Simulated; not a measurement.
Problem. Method: scalar-relativistic Kohn-Sham, exchange-only LDA, spin-unpolarised, spherical densities, finite nucleus; Fermi nuclear charge, rms radius of each element as measured or else 0.836 A^(1/3) + 0.57 fm; computed with a radial shooting solver on a logarithmic mesh with Libxc functionals. Response by self-consistent Sternheimer equations with the Hartree and adiabatic exchange-only LDA kernel, the relativistic mass of each level held fixed and spin-orbit coupling left out. For heavy and open-shell atoms this level of theory can miss by tens of per cent. Rank Nd, Ru3+, Be+, Tl+, Ac, Tc, Cs, Ga, Po (NIST ground configurations) by static dipole polarisability, largest first.

Solution. Cs 417.4, Ac 215.9, Nd 205.9, Ga 82.94, Tc 75.57, Po 54.24, Be+ 20.10, Tl+ 20.01, Ru3+ 5.507 bohr^3.

Run times: 9 timed runs behind this took 0.06 to 0.97 s of wall time each (median 0.59 s), on one thread (processor not recorded).
